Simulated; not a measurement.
`C[Si](F)(Cl)C#N` → 2 C• + Cl• + F• + 3 H• + N• + Si•  (atomization)

Isolated molecules relaxed with PBE0-D4/def2-TZVP; ΔE leaves out vibrations. CCSD(T)/CBS adds triple-zeta CCSD(T) − MP2 to the extrapolated MP2 energy (def2 sets, frozen cores). This one scheme is used for every species, atoms too. DFT in def2-TZVPP. No spin–orbit coupling; open shells (•) take unrestricted orbitals. Spin–orbit coupling would lower the free atoms: a little for C, Cl, F, Si.

```
           level  ΔE (kJ/mol)
         PBE0-D4       3824.8
         r2SCAN0       3734.8
CCSD/cc-pV(D+d)Z       3403.0
    CCSD/CBS(cc)       3757.3
```

Task: What does CCSD(T)/CBS give? (Estimate.)

Result: the program gave: +3826.6 kJ/mol. The listed levels differ from it by -1.8, -91.8, -423.6, -69.3 kJ/mol.

Largest T1 diagnostic among the species: 0.012.

From PBE to PBE0 (25 % exact exchange), in def2-TZVPP and without D4, ΔE moves by −94.4 kJ/mol: exact exchange takes away binding that semilocal exchange gives to molecules. The D4 term adds +37.4 kJ/mol with B3LYP and +19.7 kJ/mol with PBE0; it sums over pairs of atoms, weighted by their polarisabilities, and B3LYP, whose exchange is more repulsive, gets the larger term.

B3LYP here is the variant with VWN-RPA as its local correlation; programs differ in this.

For atomizations the MP2-based limit and the directly extrapolated one differ by several kJ/mol either way, and by 10 to 25 for some Ge, Se and Sn compounds, so smaller differences from it don't rank the levels.

Wall-clock times of runs on species here (9 atoms): PBE0-D4/def2-TZVPP single point, 5.5 s on 2 threads; CCSD(T)/def2-TZVPP single point, 7 s on one NVIDIA H100 GPU, with 2 threads; CCSD(T)/cc-pV(D+d)Z single point, 13 s on 2 threads; PBE0-D4/def2-TZVP relaxation, 25 s on one NVIDIA H100 GPU, with 2 threads; PBE0-D4/def2-TZVP vibrational analysis, 1.8 min on one NVIDIA H100 GPU, with 2 threads. The processor was AMD EPYC 7R13. The hosts and some GPUs were shared, and the program was a development build.
